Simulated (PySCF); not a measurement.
# Removing the step error of a finite difference

System: C3H10BeSi (SMILES C[CH](C)[Be][SiH3]), singlet, geometry from GFN2-xTB (such geometries of metal compounds can be far from the true shape). Level: CAMB3LYP/6-31G, polarisability in PySCF. Sums are taken with unrounded values, so a last digit can differ.

Second differences of the energy in a field along z gave a polarisability along z of 72.676 bohr³ at step 0.005 and 73.049 bohr³ at step 0.02 (atomic units).

Problem. Extrapolate to zero step.

Solution. The leading error of a symmetric difference goes as h², so A(h) = A0 + c h². Then c = (73.049 - (72.676))/(0.02² - 0.005²) = 996 (atomic units) and A0 = 72.676 - c × 0.005² = 72.651 bohr³. The analytic value from the same program and level is 72.651 bohr³: the smaller step missed it by 0.025, the extrapolation by 0.000.
